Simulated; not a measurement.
Mt, configuration [Rn] 5f14 6d7 7s2 (a chosen configuration; the ground configuration is not known). All-electron calculation, scalar-relativistic Kohn-Sham, PBE, spin-unpolarised, spherical densities, point nucleus. Program: a radial shooting solver on a logarithmic mesh with Libxc functionals.

Normalised radial functions P(r) = r R(r), r in bohr:

```
   r/bohr * 5d, o 6p, + 5f (the largest magnitude, 1.48, reaches the edge; | marks zero, & curves that meet)
 0.002579                             &
 0.003003                             &
 0.003524                             &o
 0.004135                             &o
 0.004814                             &o
 0.005649                             &o
 0.006577                             &o
 0.007718                             & o
 0.008985                             & o
  0.01054                             +*o
  0.01227                             +* o
   0.0144                             +* o
  0.01677                             + * o
  0.01968                             + * o
  0.02291                             +  *o
  0.02688                             +   &
  0.03155                             +  o *
  0.03673                             |+o    *
   0.0431                             |&      *
  0.05018                            o| +       *
  0.05888                          o  | +        *
  0.06855                         o   |   +       *
  0.08044                        o    |    +     *
  0.09365                        o    |      + *
   0.1099                         o   |   *    +
   0.1279                            &|          +
   0.1501                     *       |  o        +
   0.1762                *            |     o      +
   0.2051             *               |      o    +
   0.2407              *              |     o  +
   0.2802                    *        | o  +
   0.3288                          o+ *
   0.3828                    +o       |          *
   0.4492              +   o          |                    *
    0.523         +          o        |                         *
   0.6137      +                   o  |                          *
   0.7145      +                      |    o                  *
   0.8384         +                   |            o    *
   0.9761            +                |           *     o
    1.145                 +           |      *            o
    1.344                     +       |  *              o
    1.565                        +    |*            o
    1.836                          +  *         o
    2.138                           + *     o
    2.509                            +*  o
    2.921                             & o
    3.427                             &o
     3.99                             &
    4.682                             &
    5.451                             &
    6.397                             &
    7.447                             &
    8.739                             &
```

5d: eigenvalue -231.07 eV, 2 radial nodes at r = 0.124, 0.327 bohr, <r> = 0.625 bohr, 90 % of the charge inside 0.902 bohr. 6p: eigenvalue -50.531 eV, 4 radial nodes at r = 0.0471, 0.133, 0.299, 0.647 bohr, <r> = 1.26 bohr, 90 % of the charge inside 1.80 bohr. 5f: eigenvalue -49.887 eV, 1 radial node at r = 0.316 bohr, <r> = 0.776 bohr, 90 % of the charge inside 1.18 bohr.

Time and hardware: the calculation behind this took 0.22 s of wall time on one thread (processor not recorded).
